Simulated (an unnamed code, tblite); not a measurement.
Cost and result up the ladder for Si(NCO)4 (SiC₄N₄O₄) (13 atoms). Charge 0, multiplicity 1. Geometry: r2SCAN-D4/def2-SVP.

```csv
atom,x (Å),y (Å),z (Å)
Si1,0.000,0.000,0.000
N2,-1.285,0.654,0.892
C3,-2.186,1.132,1.529
O4,-3.062,1.595,2.149
N5,-0.530,-1.386,-0.820
C6,-0.888,-2.372,-1.408
O7,-1.239,-3.330,-1.979
N8,1.264,-0.414,1.050
C9,2.152,-0.722,1.802
O10,3.015,-1.019,2.531
N11,0.550,1.145,-1.122
C12,0.922,1.962,-1.923
O13,1.286,2.756,-2.700
```

The unnamed code on 2 threads of AMD EPYC 7R13 on a shared host and a share (18 GiB) of an NVIDIA H100 80GB HBM3; xTB runs through tblite. Times are rough, summed over both states, and most runs start from the orbitals of an earlier one. PBE0-D4/def2-TZVP serves as the yardstick here, not as an exact answer. The other state is a doublet.

The xTB rows come from tblite. B3LYP takes the VWN-RPA correlation. Single mean-field runs in def2-TZVP are fitted with def2-universal-jkfit. HOMO above LUMO, or a gap near zero within one spin, warns that the state may not be the lowest or that an electron is smeared out.

Raw xTB energies of ions are shifted by several eV.

```
                           level  functions  wall time  vertical IE (eV)  difference from PBE0-D4/def2-TZVP (eV)                                     remarks
                         GFN2-xTB         57          –             15.07                                    4.35                                           –
                         GFN1-xTB         57          –             15.76                                    5.04                                           –
B3LYP-D4/def2-TZVP (with forces)        409      5.8 s             10.62                                   -0.10                                           –
  PBE-D4/def2-TZVP (with forces)        409      7.1 s             10.00                                   -0.72  gap within one spin near zero (+1 doublet)
               PBE0-D4/def2-TZVP        409      8.2 s             10.72                                    0.00                                           –
```
